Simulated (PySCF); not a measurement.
C3H10Ge (SMILES C[CH](C)[GeH3]), singlet, at a GFN2-xTB geometry, with bond 11-3 at 1.8 times its length. Base run: CASSCF(2,4)/STO-3G (PySCF).

Input for PySCF:
```python
from pyscf import gto, scf, mcscf
import numpy

mol = gto.M(
    atom='''
Ge    0.98325700    0.13231244    0.14013673
C    -0.99887937   -0.00351560    0.24605176
C    -1.44955468   -1.44344727    0.03312752
C    -1.65549681    0.92812176   -0.76523307
H     1.66013749   -0.73476534    1.15624080
H     1.46236064    1.53373793    0.36120520
H     1.48762087   -0.29462535   -1.20298161
H    -1.30341638    0.30832202    1.25082812
H    -0.99448757   -2.10340314    0.77086208
H    -2.53249112   -1.52686514    0.11981202
H    -0.92832085   -2.06580231   -1.75185378
H    -1.34873236    1.95960449   -0.59552064
H    -1.37032177    0.64981332   -1.77912740
H    -2.74132804    0.87643000   -0.69084230
''',
    basis='sto-3g',
    verbose=4,
)

mf = scf.RHF(mol)
mf.kernel()
mc = mcscf.CASSCF(mf, 4, 2)
mc.fix_spin_(ss=0.0)
mc.kernel()
occ = numpy.linalg.eigvalsh(mc.fcisolver.make_rdm1(mc.ci, mc.ncas, mc.nelecas))[::-1]
ss = mc.fcisolver.spin_square(mc.ci, mc.ncas, mc.nelecas)[0]
print('natural occupations', occ.round(4), ' <S^2>', round(ss, 4))
```

The base run was repeated with changes; each row names its change, and settings that it needs were set with it.

| change | ΔE vs base (mEh) | natural occupations | <S^2> of the state |
|---|---|---|---|
| base | 0.000 | 1.72 0.28 0.00 0.00 | 0.00 |
| solver = newton | 0.000 | 1.72 0.28 0.00 0.00 | 0.00 |
| fix_spin_ = off | 0.000 | 1.72 0.28 0.00 0.00 | 0.00 |
| active space = 4 electrons, 4 orbitals | -13.331 | 1.98 1.72 0.28 0.02 | 0.00 |
| active space = 4 electrons, 5 orbitals | -14.025 | 1.98 1.72 0.28 0.02 0.00 | 0.00 |
| start = MP2 natural orbitals | 0.000 | 1.72 0.28 0.00 0.00 | 0.00 |
| conv_tol = 1e-5 | 0.074 | 1.72 0.28 0.00 0.00 | 0.00 |
| orbitals = fixed (CASCI) | (withheld) | 1.77 0.23 0.00 0.00 | 0.00 |
| orbitals = fixed (CASCI); correction = SC-NEVPT2 | (withheld) | 1.77 0.23 0.00 0.00 | 0.00 |
| active space = 6 electrons, 4 orbitals | -0.210 | 2.00 2.00 1.72 0.28 | 0.00 |
| active space = 8 electrons, 7 orbitals | (withheld) | (withheld) | 0.00 |

Q: Fill in the missing entries.

A: 
- orbitals = fixed (CASCI), ΔE vs base (mEh): 17.943
- orbitals = fixed (CASCI); correction = SC-NEVPT2, ΔE vs base (mEh): -185.4
- active space = 8 electrons, 7 orbitals, ΔE vs base (mEh): -28.603
- active space = 8 electrons, 7 orbitals, natural occupations: 2.00 1.98 1.97 1.72 0.28 0.03 0.02

Active orbitals are taken around the Fermi level unless the row says otherwise; CASSCF can end in different local minima, and two programs can end on different orbitals. State-averaged rows give the lowest state.
